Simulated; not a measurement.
Two isomers of C2H7Al2Cl: A = `[CH3][Al]([AlH2])[CH2]Cl`, B = `[CH3][Al]([CH3])[AlH][Cl]`.

Calculated with an electronic-structure code (gas phase, PBE0-D4/def2-TZVP geometries, no zero-point term in ΔE). CBS: MP2 limit from def2 TZ/QZ plus the TZ coupled-cluster correction, frozen cores. Functionals use def2-TZVPP. B3LYP here is the variant with VWN-RPA as its local correlation; programs differ in this. Each species was taken in one conformer, which may not be the lowest. Close contacts that the SMILES don't draw, and that count in the energies: Cl···Al 2.50 Å in `[CH3][Al]([AlH2])[CH2]Cl`.

Problem. Which isomer does CCSD(T)/CBS put lower? Give the gap. (Estimate.)

Solution. The program gave: B, by 231.1 kJ/mol.

Problem. Give E(B) − E(A) in kJ/mol with PBE-D4, ωB97M-V, CCSD(T)/def2-TZVPP, PBE0-D4, B3LYP, B2PLYP, CCSD/def2-TZVPP. (Estimate.)

Solution. The program gave: PBE-D4 -219.7, ωB97M-V -228.4, CCSD(T)/def2-TZVPP -228.6, PBE0-D4 -226.4, B3LYP -233.7, B2PLYP -233.9, CCSD/def2-TZVPP -232.6. None reverses the order clearly.

Largest T1 diagnostic: 0.011.

The D4 term adds +5.1 kJ/mol with B3LYP and +2.6 kJ/mol with PBE0; it sums over pairs of atoms, weighted by their polarisabilities, and B3LYP, whose exchange is more repulsive, gets the larger term. In def2-TZVPP, CCSD(T) changes the Hartree–Fock value by +15.1 kJ/mol (the triples alone add +4.0 kJ/mol) and MP2 changes it by +8.8 kJ/mol.

Wall-clock times of runs on species here (12 atoms): PBE-D4/def2-TZVPP single point (2 runs), 5.5 s each; PBE0-D4/def2-TZVPP single point (2 runs), 7 to 7.5 s each; wB97M-V/def2-TZVPP single point (2 runs), 26 s each; PBE0-D4/def2-TZVP relaxation (2 runs), 2.4 to 3.5 min each; CCSD(T)/def2-TZVPP single point (2 runs), 5.1 to 5.3 min each. They ran on 4 threads of Arm Neoverse N1. The hosts were shared with other jobs. The program was a development build.
